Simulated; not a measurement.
`BS[SiH2]BC` + `O[SiH2][SiH3]` → `CBO` + `BS[SiH2][SiH2][SiH3]`  (redistribution)

Isolated molecules relaxed with PBE0-D4/def2-TZVP; ΔE leaves out vibrations. CBS: MP2 limit from def2 TZ/QZ plus the TZ coupled-cluster correction, frozen cores. Functionals use def2-TZVPP. B3LYP here is the variant with VWN-RPA as its local correlation; programs differ in this. Each species was taken in one conformer, which may not be the lowest.

`BS[SiH2]BC`:

```xyz
13

B     1.181    1.203    1.719
S    -0.544    0.983    2.061
Si   -1.351    0.822    0.042
B    -0.725   -1.022   -0.448
C     0.534   -1.314   -1.302
H     1.905    1.308    2.662
H     1.599    1.249    0.602
H    -2.823    0.978    0.189
H    -0.827    1.956   -0.764
H    -1.364   -1.938   -0.006
H     1.063   -2.229   -1.029
H     0.113   -1.507   -2.306
H     1.239   -0.490   -1.420
```

`O[SiH2][SiH3]`:

```xyz
9

O    -0.962    1.749   -0.553
Si    0.278    0.668   -0.726
Si    0.203   -1.045    0.877
H    -1.856    1.411   -0.609
H     0.270    0.047   -2.083
H     1.521    1.466   -0.581
H     1.308   -2.014    0.639
H    -1.090   -1.779    0.781
H     0.328   -0.503    2.257
```

`CBO`:

```xyz
8

C    -0.166   -0.199   -0.972
B     0.159   -0.100    0.549
O    -0.049    1.071    1.200
H    -0.551    0.731   -1.394
H    -0.897   -0.996   -1.151
H     0.729   -0.496   -1.531
H     0.593   -1.041    1.169
H     0.181    1.030    2.131
```

`BS[SiH2][SiH2][SiH3]`:

```xyz
14

B     0.896   -1.878    1.159
S    -0.661   -1.468    1.900
Si   -0.639    0.683    1.656
Si   -1.016    1.196   -0.593
Si    0.501    0.097   -1.994
H     1.628   -1.032    0.739
H     1.187   -3.033    1.114
H    -1.727    1.211    2.522
H     0.663    1.212    2.136
H    -0.914    2.670   -0.793
H    -2.403    0.771   -0.935
H     1.890    0.530   -1.690
H     0.400   -1.375   -1.807
H     0.195    0.418   -3.414
```

```tsv
level	ΔE (kJ/mol)	difference from CCSD(T)/CBS
PBE-D4	-109.7	-10.7
r2SCAN-D4	-102.5	-3.5
ωB97X-V	-99.6	-0.6
ωB97M-V	-100.9	-1.9
B2PLYP	-96.2	2.8
r2SCAN	-101.3	-2.3
PBE0	-104.3	-5.3
B3LYP	-93.8	5.2
HF/def2-TZVPP	-83.3	15.7
MP2/def2-TZVPP	-100.5	-1.5
SCS-MP2/def2-TZVPP	-95.0	4.0
CCSD(T)/def2-TZVPP	-101.3	-2.3
MP2/def2-QZVPP	-98.7	0.3
SCS-MP2/def2-QZVPP	-93.4	5.6
HF/CBS(def2)	-81.8	17.2
CCSD/CBS(def2)	-95.6	3.4
CCSD(T)/CBS	-99.0	0
```

Largest T1 diagnostic among the species: 0.015.

In def2-TZVPP, CCSD(T) changes the Hartree–Fock value by −18.0 kJ/mol (the triples alone add −3.4 kJ/mol) and MP2 changes it by −17.2 kJ/mol. The D4 term adds −6.9 kJ/mol with B3LYP and −4.0 kJ/mol with PBE0; it sums over pairs of atoms, weighted by their polarisabilities, and B3LYP, whose exchange is more repulsive, gets the larger term.

CCSD(T)/CBS has its own doubt, a few kJ/mol and more with outer-core shells, so smaller differences from it don't rank the levels.

Wall-clock times of runs on species here (8 to 14 atoms): PBE-D4/def2-TZVPP single point (4 runs), 1.3 to 5.5 s each on 2 to 4 threads; r2SCAN-D4/def2-TZVPP single point (4 runs), 2 to 10 s each on 2 to 4 threads; wB97X-V/def2-TZVPP single point (4 runs), 3.2 to 17 s each on 2 to 4 threads; wB97M-V/def2-TZVPP single point (4 runs), 4.3 to 24 s each on 2 to 4 threads; PBE0-D4/def2-TZVP relaxation (4 runs), 9.5 s to 2 min each on 2 to 4 threads; CCSD(T)/def2-TZVPP single point (4 runs), 2.4 s to 9 min each on 2 to 4 threads, plus one NVIDIA H100 GPU for one of the runs. They ran on various AMD EPYC and Arm Neoverse processors (where recorded). Some hosts and some GPUs were shared with other jobs. The program was a development build.
